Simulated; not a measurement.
Reactions of H8O2Si3, SMILES `O[SiH2][SiH2]O[SiH3]`.

Computed with an electronic-structure code on PBE0-D4/def2-TZVP structures; ΔE is electronic, products minus reactants. CBS: MP2 limit from def2 TZ/QZ plus the TZ coupled-cluster correction, frozen cores. This one scheme is used for every species. DFT in def2-TZVPP. def2 core potentials past Kr. For Br, Ga, Sn outer-core shells are correlated without core-valence functions, which leaves a few kJ/mol of doubt a bond. Scalar relativity is left out up to krypton. Each species was taken in one conformer, which may not be the lowest.

| reaction | ωB97X-V (eV) | PBE0-D4 (eV) | ωB97M-V (eV) | CCSD(T)/CBS(def2) (eV) |
| --- | --- | --- | --- | --- |
| `O[SiH2][SiH2]O[SiH3]` + `O[CH2][SnH3]` → `O[CH]([SiH3])[SnH3]` + `O[SiH2][SiH2]O` | 1.13 | 1.06 | 1.11 | 1.11 |
| `O[SiH2][SiH2]O[SiH3]` + `[NH2][GaH][OH]` → `[NH2][GaH][O][SiH2]O` + disiloxane | -1.54 | -1.39 | -1.61 | -1.57 |
| `O[SiH2][SiH2]O[SiH3]` + `NCF` → `FCN[SiH3]` + `O[SiH2][SiH2]O` | 0.64 | 0.62 | 0.63 | 0.65 |
| `O[SiH2][SiH2]O[SiH3]` + `NCCO` → `OCCN[SiH3]` + `O[SiH2][SiH2]O` | 0.58 | 0.54 | 0.56 | 0.60 |
| `O[SiH2][SiH2]O[SiH3]` + HBr → `O[SiH2][SiH2]Br` + silanol | 0.02 | -0.06 | 0.00 | 0.00 |
| `O[SiH2][SiH2]O[SiH3]` + HCl → `O[SiH2][SiH2]Cl` + silanol | 0.02 | -0.03 | 0.01 | 0.04 |
| `O[SiH2][SiH2]O[SiH3]` + `C[SiH2]O` → `O[SiH2]C[SiH2]O` + disiloxane | -0.38 | -0.30 | -0.46 | -0.41 |
| `O[SiH2][SiH2]O[SiH3]` + PH₃ → `O[SiH2][SiH2]P` + silanol | 0.75 | 0.61 | 0.76 | 0.74 |
| `O[SiH2][SiH2]O[SiH3]` + CH₃SH → `CS[SiH2]O` + disiloxane | -0.85 | -0.80 | -0.91 | -0.89 |
| `O[SiH2][SiH2]O[SiH3]` + `C[NH][AlH][OH]` → `C[NH][AlH][O][SiH3]` + `O[SiH2][SiH2]O` | -0.13 | -0.11 | -0.13 | -0.11 |

Largest T1 diagnostic: 0.014, for `[NH2][GaH][OH]`.

Wall times of runs on species here (2 to 14 atoms): PBE0-D4/def2-TZVPP single point (24 runs), 0.2 to 12 s each on 2 to 4 threads, plus one NVIDIA H100 GPU for one of the runs; PBE0-D4/def2-TZVP vibrational analysis (19 runs), 1.5 s to 4.9 min each on 2 to 4 threads. They ran on various AMD EPYC, Arm Neoverse and Intel Xeon processors (where recorded). Some hosts and some GPUs were shared with other jobs. The program was a development build.
